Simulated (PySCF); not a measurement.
Cl2FH5Si3. Atoms are numbered in the order given.

```xyz
11

Si     2.4626     0.0928    -0.1201
F      3.8081    -0.8351    -0.1355
Si     0.5598    -1.2829     0.0344
Si    -1.2421     0.1174    -0.4960
Cl    -3.0122    -0.5396     0.3632
Cl    -0.7324     1.9843     0.2925
H      2.5405     1.0101     1.0470
H      2.4260     0.8733    -1.3875
H      0.6178    -2.4296    -0.9187
H      0.3650    -1.7879     1.4237
H     -1.4868     0.3090    -1.9479
```

The structure is a stationary point at B3LYP-D3(BJ)/def2-SVP. The structure was generated by enumeration, and PubChem lists no compound with its InChIKey, so it may never have been made. Other conformers were not sampled.

The numbers are results of PBE/def2-TZVP (PySCF), not measurements.

Atomic charges (e):

| atom | Löwdin | meta-Löwdin |
|---|---|---|
| Si1 | 0.06 | 0.68 |
| F2 | -0.01 | -0.48 |
| Si3 | 0.04 | 0.04 |
| Si4 | -0.45 | 0.59 |
| Cl5 | 0.23 | -0.26 |
| Cl6 | 0.23 | -0.27 |
| H7 | -0.03 | -0.08 |
| H8 | -0.03 | -0.08 |
| H9 | -0.01 | -0.04 |
| H10 | 0.00 | -0.03 |
| H11 | -0.03 | -0.07 |

Computed Mayer and Wiberg (Löwdin basis) orders of the bonds:
```
bond     Mayer  Wiberg
-------  -----  ------
Si1–F2    1.10    1.72
Si1–Si3   0.93    1.12
Si3–Si4   0.92    1.12
Si4–Cl5   1.18    1.85
Si4–Cl6   1.14    1.80
Si1–H7    0.91    0.94
Si1–H8    0.91    0.94
Si3–H9    0.92    0.92
Si3–H10   0.92    0.92
Si4–H11   0.89    0.93
```
